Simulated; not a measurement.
Stepwise reaction of `C[Si](C)(N)Cl` with hydrogen fluoride, as a gas-phase model of exchange steps in deposition or etching. ΔE in kJ/mol.

Isolated molecules relaxed with PBE0-D4/def2-TZVP; ΔE leaves out vibrations. CCSD(T)/CBS adds triple-zeta CCSD(T) − MP2 to the extrapolated MP2 energy (def2 sets, frozen cores). This one scheme is used for every species. DFT in def2-TZVPP. B3LYP here is the variant with VWN-RPA as its local correlation; programs differ in this. Each species was taken in one conformer, which may not be the lowest.

```
step                                       reaction  PBE-D4  B3LYP-D4  ωB97M-V  CCSD(T)/CBS
   2  `C[Si](N)(F)Cl` + H–F → `N[Si](F)(F)Cl` + CH₄  -133.6    -146.6   -143.9       -141.6
```

Question: Give the row of step 1, `C[Si](C)(N)Cl` + H–F → `C[Si](N)(F)Cl` + CH₄. (An estimate is asked.)

Answer: Computed: 
| step | reaction | PBE-D4 | B3LYP-D4 | ωB97M-V | CCSD(T)/CBS |
| --- | --- | --- | --- | --- | --- |
| 1 | `C[Si](C)(N)Cl` + H–F → `C[Si](N)(F)Cl` + CH₄ | -142.7 | -156.2 | -154.0 | -149.0 |

Question: By hand: ΔE of the 2 steps together at CCSD(T)/CBS.

Answer: (-149.0) + (-141.6) = -290.6 kJ/mol, or -145.3 kJ/mol a step.

In ΔE each step is higher than the one before. All are downhill at CCSD(T)/CBS. PBE-D4 differs from CCSD(T)/CBS by 6.3 to 8.0 kJ/mol a step. Only this route is followed, and other bonds may react first. Isolated molecules leave out the surface, adducts and barriers. Largest T1 diagnostic: 0.010.

Wall-clock times of runs on species here (2 to 13 atoms): PBE-D4/def2-TZVPP single point (5 runs), 0.2 to 3.6 s each; B3LYP-D4/def2-TZVPP single point (5 runs), 0.25 to 8 s each; PBE0-D4/def2-TZVP relaxation (5 runs), 0.76 s to 1.7 min each; PBE0-D4/def2-TZVP vibrational analysis (4 runs), 1.2 s to 4.1 min each. They ran on 2 to 4 threads of Arm Neoverse V1 (where recorded). Some hosts were shared with other jobs. The program was a development build.
